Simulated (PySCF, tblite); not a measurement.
Isomers of C3H7NO2Si, one GFN2-xTB conformer each. Single-point energies are computed at PBE0/pcSseg-1 (PySCF, gas phase, no added dispersion term), electronic only.

| SMILES | GFN2-xTB relative energy (kcal/mol) |
| --- | --- |
| CC(=O)O/C=N/[SiH3] | 24.0 |
| C=NC(=C)O[SiH2]O | 0.0 |
| NC(=O)[Si@H]1CCO1 | 30.6 |

Conformers: `[CH3:1][C:2](=[O:3])[O:4]/[CH:5]=[N:6]/[SiH3:7]` with C1–C2–O4–C5 176°, C2–O4–C5–N6 -6°; `[CH2:1]=[N:2][C:3](=[CH2:4])[O:5][SiH2:6][OH:7]` with C1–N2–C3–C4 43°, N2–C3–O5–Si6 -4°, C3–O5–Si6–O7 179°, O5–Si6–O7–H 179°; `[NH2:1][C:2](=[O:3])[Si@H:4]1[CH2:5][CH2:6][O:7]1` with H–N1–C2–O3 4° and 172°, N1–C2–Si4–C5 -73°, C2–Si4–C5–C6 115°, Si4–C5–C6–O7 -8°, C5–C6–O7–Si4 9°, C2–Si4–O7–C6 -128°.

Q: What does PBE0/pcSseg-1 give for the same structures?

A: 
```tsv
SMILES	PBE0/pcSseg-1 E (Eh)	PBE0/pcSseg-1 (kcal/mol)	GFN2-xTB (kcal/mol)	point group
NC(=O)[Si@H]1CCO1	-612.72125	0.0	30.6	C1
C=NC(=C)O[SiH2]O	-612.71148	6.1	0.0	C1
CC(=O)O/C=N/[SiH3]	-612.69370	17.3	24.0	C1
```

GFN2-xTB puts C=NC(=C)O[SiH2]O lowest instead; measured from each level's own lowest isomer, the values differ by up to 30.6 kcal/mol (NC(=O)[Si@H]1CCO1: 30.6 against 0.0). As drawn, the lowest has a four-membered ring, an N–H bond and a C(=O)–N unit, which the highest lacks; the highest has a C=N bond and a C(=O)–O unit, which the lowest lacks.

Q: Which frontier levels, dipoles and rotational constants go with these structures?

A: 
```
            SMILES  HOMO (eV, PBE0/pcSseg-1)  LUMO (eV)  dipole (D)       A, B, C (MHz)
 NC(=O)[Si@H]1CCO1                     -7.01      -0.81        3.17    4728, 1449, 1297
  C=NC(=C)O[SiH2]O                     -6.57      -1.38        2.26    4959, 1308, 1064
CC(=O)O/C=N/[SiH3]                     -7.03      -0.77        2.81  7273, 986.2, 883.7
```

Q: What happens when harmonic zero-point energies from GFN2-xTB frequencies are added?

A: 
```
            SMILES  ZPE (kcal/mol)  electronic (kcal/mol)  with ZPE (kcal/mol)
 NC(=O)[Si@H]1CCO1            64.0                    0.0                  0.0
  C=NC(=C)O[SiH2]O            60.3                    6.1                  2.4
CC(=O)O/C=N/[SiH3]            58.9                   17.3                 12.1
```

The zero-point energies span 5.1 kcal/mol. The order is unchanged.

Q: As an exercise, what shares would exp(−E/RT) give at 2000 K from these electronic energies alone (no entropy, no degeneracies)?

A: RT = 3.974 kcal/mol: NC(=O)[Si@H]1CCO1 81.5 %, C=NC(=C)O[SiH2]O 17.4 %, CC(=O)O/C=N/[SiH3] 1.1 %.

Wall time of the runs with 14 atoms in the input: PBE0/pcSseg-1 NMR shielding in PySCF (3 runs), 21 to 65 s each. They ran on one thread of various Arm Neoverse and Intel Xeon processors. Each time covers all that its run computed. The hosts were shared with other jobs, which can slow a run.
